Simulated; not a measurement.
The curium ion Cm+, configuration [Rn] 5f7 7s2. All-electron calculation, Dirac Kohn-Sham, PBE, spin-unpolarised, spherical densities, finite nucleus; open shells fill j = l - 1/2 first; Fermi nuclear charge, rms radius 5.8153 fm. Program: a radial shooting solver on a logarithmic mesh with Libxc functionals.

Radial electron density D(r) = 4 pi r^2 rho(r):

r (bohr),D(r) (e/bohr)
0.00218,70.77
0.002559,82.74
0.002979,94.87
0.003496,108.0
0.004102,120.9
0.004814,132.8
0.005604,142.2
0.006576,149.2
0.007717,152.6
0.009056,151.9
0.01054,147.9
0.01237,141.6
0.01452,135.7
0.01704,133.1
0.01999,136.6
0.02328,146.5
0.02732,162.2
0.03206,178.0
0.03762,187.2
0.04379,185.3
0.05139,173.0
0.06031,158.2
0.07077,152.4
0.08239,160.7
0.09669,177.0
0.1135,184.0
0.1332,169.1
0.155,141.0
0.1819,118.8
0.2135,119.6
0.2505,132.6
0.2916,133.0
0.3422,110.0
0.4016,76.79
0.4713,53.95
0.5531,46.30
0.6439,43.99
0.7556,38.32
0.8867,29.59
1.041,21.79
1.211,16.59
1.422,12.40
1.668,8.600
1.958,5.348
2.279,3.175
2.674,1.869
3.138,1.202
3.683,0.7903
4.288,0.4791
5.032,0.2321
5.905,0.08743
6.929,0.02434
8.067,0.005178
9.466,0.0006819

D(r) has 4 maxima, at r = 0.00810, 0.0395, 0.111, 0.271 bohr, and minima at 0.0170, 0.0696, 0.195 bohr, inside which lie 2.10, 10.85, 30.23 electrons.

Time and hardware: the run behind this took 0.2 s of wall time on one thread (processor not recorded).
